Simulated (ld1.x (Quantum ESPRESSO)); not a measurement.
## LDA (PZ) ultrasoft dataset for praseodymium (Pr), scalar-relativistic all-electron reference.

The input file (ld1.x (Quantum ESPRESSO) 7.5):

```
&input
   title='Pr', zed=59., rel=1, dft='PZ', iswitch=3,
   config='[Xe] 4f2.5 5d0.5 6s2 6p0',
   nld=4, rlderiv=3.90, eminld=-5.0, emaxld=5.0, deld=0.02
 /
 &inputp
   pseudotype=3, tm=.true., lloc=-1, rcloc=1.80,
   nlcc=.false.,
   which_augfun='PSQ', rmatch_augfun_nc=.true.,
   file_pseudopw='Pr.UPF', file_wfcaegen='ae.wfc', file_wfcncgen='nc.wfc', file_beta='beta', file_chi='chi', file_wfcusgen='us.wfc'
 /
8
5S  1  0   2.00   0.00  1.90  2.25  0.0
6S  2  0   2.00   0.00  1.90  2.25  0.0
5P  2  1   6.00   0.00  2.30  3.00  0.0
6P  3  1   0.00   0.00  2.30  3.00  0.0
5D  3  2   0.50   0.00  2.95  3.60  0.0
5D  3  2   0.00   0.70  2.95  3.60  0.0
4F  4  3   2.50   0.00  0.90  1.10  0.0
4F  4  3   0.00   0.50  0.90  1.10  0.0
 &test
   configts(1)='4f2.5 5s2 5p6 5d0.5 6s2 6p0'
 /
```

Command:

```bash
ld1.x < Pr.in > Pr.out
```

Resulting log (shortened: banner, matrices, multipoles, cross overlaps and the repeated all-electron block are left out):

```
[... start of the log left out ...]
     s(5P/5P) =  1.000000  <r> =   1.7457  <r2> =    3.4635  r(max) =   1.5257
     s(4D/4D) =  1.000000  <r> =   0.7258  <r2> =    0.6114  r(max) =   0.6360
     s(4F/4F) =  1.000000  <r> =   1.1093  <r2> =    1.6896  r(max) =   0.6855
     s(5D/5D) =  1.000000  <r> =   3.0862  <r2> =   11.6364  r(max) =   2.2199
     s(6S/6S) =  1.000000  <r> =   4.3308  <r2> =   21.2608  r(max) =   3.7060
     s(6P/6P) =  1.000000  <r> =   5.9149  <r2> =   40.0337  r(max) =   4.9405

     ------------------------ End of All-electron run ------------------------

     --------------------- Generating US pseudopotential ---------------------

      Generating local potential from pseudized AE potential:
      Matching radius rcloc =   1.8000

      Local pseudo, rcloc= 1.818 Estimated cut-off energy=     7.53 Ry
      Wfc-us  5S rcutus= 2.276  Estimated cut-off energy=    10.52 Ry
      Wfc-us  6S rcutus= 2.276  Estimated cut-off energy=    20.88 Ry
      Wfc-us  5P rcutus= 2.997  Estimated cut-off energy=     9.66 Ry
      Wfc-us  6P rcutus= 2.997  Estimated cut-off energy=    18.07 Ry
      Wfc-us  5D rcutus= 3.570  Estimated cut-off energy=     9.06 Ry
      Wfc-us  5D rcutus= 3.570  Estimated cut-off energy=    16.40 Ry
      Wfc-us  4F rcutus= 1.102  Estimated cut-off energy=   128.21 Ry
      Wfc-us  4F rcutus= 1.102  Estimated cut-off energy=   131.99 Ry

      Problem with multipole  6  2:  6  2 l3=  2     -0.0000174
      Problem with multipole  6  2:  6  2 l3=  4     -0.0001483

     Q pseudized with Bessel functions
     Expected ecutrho=     722.6583 due to l1=  3   l2=  3

 %%%%%%%%%%%%%%%%%%%%%%%%%%%%%%%%%%%%%%%%%%%%%%%%%%%%%%%%%%%%%%%%%%%%%%%%%%%%%%
     Error in routine chargeps (1):
     negative rho
 %%%%%%%%%%%%%%%%%%%%%%%%%%%%%%%%%%%%%%%%%%%%%%%%%%%%%%%%%%%%%%%%%%%%%%%%%%%%%%

     stopping ...
```

The run stopped because the spherical valence density built from the smooth waves and the augmentation charge turned negative at some radius.

The run took about 0.17 s on one core of a shared server CPU.
